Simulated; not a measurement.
Input (B2PLYP/def2-TZVPD):

Input:
```yaml
crystal:
  periodic: [false, false, false]
  atoms:
    - {symbol: Ge, position_ang: [0.14873945, -0.02319735, 0.18657275]}
    - {symbol: O, position_ang: [0.91303674, 0.23121470, -1.31521284]}
    - {symbol: O, position_ang: [-1.50799452, -0.13842532, 0.56892185]}
basis:
  gaussian:
    orbitals: def2-TZVPD
hamiltonian:
  xc: {name: B2PLYP}
total_charge: -1
magnetization: {spin_polarized: true, initial_magnetization: 1}
correlation: {electrons: outside_noble_gas}
```

End of the output:

```
integrals: 0.14 GiB planned
836 factors; integrals over basis functions are off by at most 1.1e-3 eV
mean field: 0.80 GiB planned
mean field evaluation 1: about -60593.5735 eV, gradient 2.2e1 eV
mean field evaluation 2: about -60593.6488 eV, gradient 2.3e1 eV
mean field evaluation 4: about -60595.6976 eV, gradient 2.8e0 eV
mean field evaluation 8: about -60595.7423 eV, gradient 1.3e-1 eV
mean field evaluation 16: about -60595.7428 eV, gradient 1.8e-3 eV
mean field evaluation 32: about -60595.6789 eV, gradient 1.2e0 eV
mean field -60595.74283837 eV, -2226.8524760405 hartree, gradient 5.4e-6 eV, S^2 0.771324; 2 other end points of the search recorded, 0 dependent functions left out
16 core orbitals not correlated
reference -60595.74296492 eV, -2226.8524806910 hartree; 9, 8 occupied and 109, 110 virtual orbitals, 836 factors
second order -21.09938774 eV of doubles, -0.00000000 eV of singles
Total energy: -60601.43979961 eV, -2227.0618355045 hartree
```
